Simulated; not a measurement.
`CO[SiH2][AlH2]` + `F[SiH](F)[GeH3]` → `F[SiH](F)[AlH2]` + `CO[SiH2][GeH3]`  (redistribution)

Calculated with an electronic-structure code (gas phase, PBE0-D4/def2-TZVP geometries, no zero-point term in ΔE). CCSD(T)/CBS is the MP2 limit (def2-TZVPP, def2-QZVPP) plus CCSD(T) − MP2 in def2-TZVPP, frozen cores. Functionals use def2-TZVPP. B3LYP here is the variant with VWN-RPA as its local correlation; programs differ in this. For Ge outer-core shells are correlated without core-valence functions, which leaves a few kJ/mol of doubt a bond. Scalar relativity is left out up to krypton. One conformer a species, not always the lowest.

```
         level  ΔE (eV)
       BLYP-D4     0.01
      BHLYP-D4     0.01
          BLYP     0.03
         B3LYP     0.03
     CAM-B3LYP     0.03
   HF/def2-SVP     0.03
MP2/def2-TZVPP     0.02
CCSD/CBS(def2)     0.02
```

Question: What does CCSD(T)/CBS give? (Best estimate.)

Answer: The calculation gave: +0.02 eV. The listed levels differ from it by -0.01, -0.01, 0.01, 0.01, 0.01, 0.01, 0.00, 0.00 eV.

Largest T1 diagnostic among the species: 0.012.

Leaving LDA and LC-ωPBE aside and taking each functional with its dispersion term where it has one, the values, not all of them listed here, spread over 0.07 eV, from BLYP-D4 to B97M-V.

CCSD(T)/CBS has its own doubt, a few kJ/mol and more with outer-core shells, so smaller differences from it don't rank the levels.

Wall times of runs on species here (7 to 12 atoms): BLYP-D4/def2-TZVPP single point (4 runs), 0.85 to 6 s each; BHLYP-D4/def2-TZVPP single point (4 runs), 1.4 to 9 s each; MP2/def2-QZVPP single point (4 runs), 8 to 46 s each; PBE0-D4/def2-TZVP vibrational analysis (4 runs), 43 s to 3.5 min each. They ran on 2 to 4 threads of various Arm Neoverse and Intel Xeon processors. The hosts were shared, so the times are rough. The program was a development build.
